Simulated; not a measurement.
Results of a calculation; reference values are marked as such.
Coulomb parameter of the 6d shell of the hassium ion Hs+ in the model configuration [Rn] 5f14 6d4 7s2 7p1, as a second difference U = [E(n + 0.5) + E(n - 0.5) - 2 E(n)] / (0.5)^2 with all orbitals relaxed. "Bare": the charge of the atom changes with n. "Screened": the 7p shell takes up the change at fixed total charge, which measures U(6d,6d) + U(7p,7p) - 2 U(6d,7p). Code: a radial shooting solver on a logarithmic mesh with Libxc functionals. Model: scalar-relativistic Kohn-Sham, BLYP, spin-unpolarised, spherical densities, point nucleus.

case,configuration,E - E(n) (eV)
start,[Rn] 5f14 6d4 7s2 7p1,0.000
bare +0.5,[Rn] 5f14 6d4.5 7s2 7p1,-7.204
bare -0.5,[Rn] 5f14 6d3.5 7s2 7p1,9.641
screened +0.5,[Rn] 5f14 6d4.5 7s2 7p0.5,-4.006
screened -0.5,[Rn] 5f14 6d3.5 7s2 7p1.5,4.439

U(bare) = 9.749 eV, U(screened by 7p) = 1.730 eV, against the Slater integral F0(6d,6d) = 13.011 eV with frozen orbitals.

Cost: 5 timed runs behind this needed 0.2 to 0.21 s of wall time each (median 0.21 s), on one thread (processor not recorded).
